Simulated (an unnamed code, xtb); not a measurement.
One start relaxed at several levels (xtb for GFN2-xTB, else the unnamed code in def2-TZVPD with def2 ECPs; the unnamed code runs restricted): [InFCl3]−, start shape: seesaw, trans Cl/F.

```xyz
5

In     0.4461    -0.1952     0.1172
F      1.0667     1.1205     1.5021
Cl    -0.3149    -1.8083    -1.5807
Cl     0.3161     1.6165    -1.5457
Cl    -1.5141    -0.7336     1.5072
```
Charge -1, spin multiplicity 1.

Bonds are judged by distance (1.2 times the sum of covalent radii, 1.32 for bridging hydrogen, 1.5 where pieces are held stiffly; atoms across a flat four-ring of two O, N, S or halogen bridges, and doubly bridged s-block atoms, are not joined).

```csv
level,first stationary point,lowering from it (kcal/mol),final structure,point group,Cl–In bonds (Å),F–In bonds (Å),lowest mode (cm⁻¹),"rough cost (core-s, shared machine)"
GFN2-xTB,minimum,0.0,"same bonds, tetrahedral",C3v,2.347,2.038,67,-
PBE-D3(BJ),minimum,0.0,"same bonds, tetrahedral",C3v,[?],[?],79,300
```

Q: Estimate the withheld PBE-D3(BJ) entries.

A: 
- PBE-D3(BJ), Cl–In bonds (Å): 2.400
- PBE-D3(BJ), F–In bonds (Å): 2.004
